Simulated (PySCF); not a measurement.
HLiO, charge +1, doublet, at a GFN2-xTB geometry (such geometries of metal compounds can be far from the true shape) (a state made from the parent by changing its charge; the spin is typed, not shown lowest).

Input for PySCF:
```python
from pyscf import gto, scf, dft

mol = gto.M(
    atom='''
Li   -0.00000000   -0.00000000   -1.42494255
O     0.00000000    0.00000000    0.36662930
H     0.00000000    0.00000000    1.34179325
''',
    basis='cc-pvtz',
    charge=1,
    spin=1,
    verbose=4,
)

mf = dft.UKS(mol)
mf.xc = 'wb97x'
mf.kernel()
```

### Question
What <S^2> does WB97X/cc-pVTZ (PySCF) give?

### Answer
0.753

### Question
What is the computed number of basis functions (WB97X/cc-pVTZ)?

### Answer
74

### Question
Give the total energy at the level WB97X/cc-pVTZ.

### Answer
-83.0647 Eh

These values belong to the state on which the SCF converged, which isn't shown to be the lowest.
